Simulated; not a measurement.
Reaction (isomerisation): `O[SiH]1C=C(F)N1` → `OC(F)=C=N[SiH3]`

Calculated with an electronic-structure code (gas phase, PBE0-D4/def2-TZVP geometries, no zero-point term in ΔE). CCSD(T)/CBS adds triple-zeta CCSD(T) − MP2 to the extrapolated MP2 energy (def2 sets, frozen cores). DFT in def2-TZVPP. B3LYP here is the variant with VWN-RPA as its local correlation; programs differ in this. Each species was taken in one conformer, which may not be the lowest.

```
             level  ΔE (eV)  difference from CCSD(T)/CBS
            PBE-D4     2.74                        -0.30
         r2SCAN-D4     2.93                        -0.11
           PBE0-D4     2.96                        -0.08
          B3LYP-D4     2.68                        -0.36
           ωB97X-V     2.94                        -0.10
           ωB97M-V     2.99                        -0.05
            B2PLYP     2.82                        -0.22
               PBE     2.71                        -0.33
            r2SCAN     2.93                        -0.11
              PBE0     2.94                        -0.10
             B3LYP     2.62                        -0.42
     HF/def2-TZVPP     2.79                        -0.25
    MP2/def2-TZVPP     3.15                         0.11
SCS-MP2/def2-TZVPP     2.96                        -0.08
   CCSD/def2-TZVPP     2.95                        -0.09
CCSD(T)/def2-TZVPP     2.93                        -0.11
     HF/def2-QZVPP     2.81                        -0.23
    MP2/def2-QZVPP     3.22                         0.18
SCS-MP2/def2-QZVPP     3.03                        -0.01
      HF/CBS(def2)     2.81                        -0.23
     MP2/CBS(def2)     3.26                         0.22
    CCSD/CBS(def2)     3.05                         0.01
       CCSD(T)/CBS     3.04                            0
```

Largest T1 diagnostic among the species: 0.014.

From PBE to PBE0 (25 % exact exchange), in def2-TZVPP and without D4, ΔE moves by +0.23 eV. The D4 term adds +0.05 eV with B3LYP and +0.02 eV with PBE0; it sums over pairs of atoms, weighted by their polarisabilities, and B3LYP, whose exchange is more repulsive, gets the larger term. In def2-TZVPP, CCSD(T) changes the Hartree–Fock value by +0.14 eV (the triples alone add −0.01 eV) and MP2 changes it by +0.36 eV.

CCSD(T)/CBS has its own doubt, a few kJ/mol and more with outer-core shells, so smaller differences from it don't rank the levels.

Wall-clock times of runs on species here (10 atoms): PBE-D4/def2-TZVPP single point (2 runs), 2 to 2.1 s each; B3LYP-D4/def2-TZVPP single point (2 runs), 3.7 to 3.9 s each; wB97X-V/def2-TZVPP single point (2 runs), 6.5 s each; wB97M-V/def2-TZVPP single point (2 runs), 9 to 10 s each; PBE0-D4/def2-TZVP relaxation (2 runs), 29 to 35 s each; PBE0-D4/def2-TZVP vibrational analysis, 2.9 min. They ran on 4 threads of Arm Neoverse V2 (where recorded). Some hosts were shared, so the times are rough. The program was a development build.
